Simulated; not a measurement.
All-electron atom: Bk5+ in [Rn] 5f6. Calculated with a radial shooting solver on a logarithmic mesh with Libxc functionals: Dirac Kohn-Sham, PBE, spin-unpolarised, spherical densities, finite nucleus; open shells fill j = l - 1/2 first; Fermi nuclear charge, rms radius 5.82 fm (estimated from 0.836 A^(1/3) + 0.57 fm).

Radial electron density D(r) = 4 pi r^2 rho(r):

```
   r/bohr * D(r) (the largest magnitude, 190, reaches the edge; | marks zero)
0.0006883 |     *
0.0009254 |       *
 0.001234 |          *
 0.001659 |               *
 0.002213 |                     *
 0.002952 |                           *
 0.003969 |                                  *
 0.005293 |                                        *
 0.007117 |                                            *
 0.009492 |                                           *
  0.01276 |                                        *
  0.01702 |                                      *
   0.0227 |                                          *
  0.03052 |                                                  *
  0.04071 |                                                      *
  0.05473 |                                                *
    0.073 |                                            *
  0.09736 |                                                    *
   0.1309 |                                                 *
   0.1746 |                                   *
   0.2347 |                                     *
   0.3131 |                                   *
   0.4176 |                   *
   0.5614 |             *
   0.7488 |          *
    1.007 |      *
    1.343 |   *
    1.805 | *
    2.408 *
    3.211 *
    4.317 *
```

D(r) has 4 maxima, at r = 0.00796, 0.0388, 0.110, 0.267 bohr, and minima at 0.0168, 0.0685, 0.192 bohr, inside which lie 2.10, 10.82, 30.21 electrons.

Cost: the run behind this took 0.25 s of wall time on one thread (processor not recorded).
